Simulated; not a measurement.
Isoelectronic series with 63 electrons, all held in the configuration [Xe] 4f7 6s2, which need not be the ground one along the series. Method: Dirac Kohn-Sham, PBE, spin-unpolarised, spherical densities, finite nucleus; open shells fill j = l - 1/2 first; Fermi nuclear charge, rms radius of each element as measured or else 0.836 A^(1/3) + 0.57 fm; computed with a radial shooting solver on a logarithmic mesh with Libxc functionals. Total energies (hartree) and orbital eigenvalues (hartree):

Eu: E (hartree) -10851.4567; 4f7/2 -0.08320; 4f5/2 -0.10569; 6s1/2 -0.13300; 5p3/2 -0.83055
Dy3+: E (hartree) -12164.2068; 4f7/2 -2.06150; 4f5/2 -2.10096; 6s1/2 -1.02060; 5p3/2 -2.36514
Tm6+: E (hartree) -13567.2479; 4f7/2 -4.91604; 4f5/2 -4.97706; 6s1/2 -2.31178; 5p3/2 -4.45025
Hf9+: E (hartree) -15062.3249; 4f7/2 -8.47255; 4f5/2 -8.56092; 6s1/2 -3.94404; 5p3/2 -6.98574
Re12+: E (hartree) -16651.9300; 4f7/2 -12.67180; 4f5/2 -12.79432; 6s1/2 -5.89742; 5p3/2 -9.94194
Pt15+: E (hartree) -18338.7635; 4f7/2 -17.48330; 4f5/2 -17.64780; 6s1/2 -8.16383; 5p3/2 -13.30478
Tl18+: E (hartree) -20126.0514; 4f7/2 -22.88864; 4f5/2 -23.10402; 6s1/2 -10.74082; 5p3/2 -17.06667
Po21+: E (hartree) -22017.3429; 4f7/2 -28.87553; 4f5/2 -29.15183; 6s1/2 -13.62923; 5p3/2 -21.22343
Fr24+: E (hartree) -24016.6729; 4f7/2 -35.43519; 4f5/2 -35.78364; 6s1/2 -16.83224; 5p3/2 -25.77290
Th27+: E (hartree) -26128.9241; 4f7/2 -42.56086; 4f5/2 -42.99393; 6s1/2 -20.35501; 5p3/2 -30.71417
Np30+: E (hartree) -28359.9881; 4f7/2 -50.24708; 4f5/2 -50.77855; 6s1/2 -24.20466; 5p3/2 -36.04720
Cm33+: E (hartree) -30715.0128; 4f7/2 -58.48959; 4f5/2 -59.13462; 6s1/2 -28.38903; 5p3/2 -41.77281
Es36+: E (hartree) -33201.7959; 4f7/2 -67.28434; 4f5/2 -68.05949; 6s1/2 -32.91865; 5p3/2 -47.89206
No39+: E (hartree) -35828.2444; 4f7/2 -76.62786; 4f5/2 -77.55119; 6s1/2 -37.80523; 5p3/2 -54.40655
Db42+: E (hartree) -38603.8154; 4f7/2 -86.51683; 4f5/2 -87.60793; 6s1/2 -43.06259; 5p3/2 -61.31813
Hs45+: E (hartree) -41540.9149; 4f7/2 -96.94770; 4f5/2 -98.22773; 6s1/2 -48.70792; 5p3/2 -68.62869
Rg48+: E (hartree) -44650.1143; 4f7/2 -107.9178; 4f5/2 -109.4096; 6s1/2 -54.75761; 5p3/2 -76.34084
Fl51+: E (hartree) -47949.3774; 4f7/2 -119.4233; 4f5/2 -121.1512; 6s1/2 -61.23530; 5p3/2 -84.45661
Ts54+: E (hartree) -51458.0197; 4f7/2 -131.4603; 4f5/2 -133.4505; 6s1/2 -68.16653; 5p3/2 -92.97836

4f7/2 drops below 6s1/2 between Eu and Dy3+. 4f7/2 drops below 5p3/2 between Dy3+ and Tm6+. 4f5/2 drops below 6s1/2 between Eu and Dy3+. 4f5/2 drops below 5p3/2 between Dy3+ and Tm6+.

Time and hardware: 19 timed runs behind this needed 0.12 to 2.8 s of wall time each (median 0.12 s), on one thread of Arm Neoverse V2. The hosts were shared with other jobs, which can slow a run.
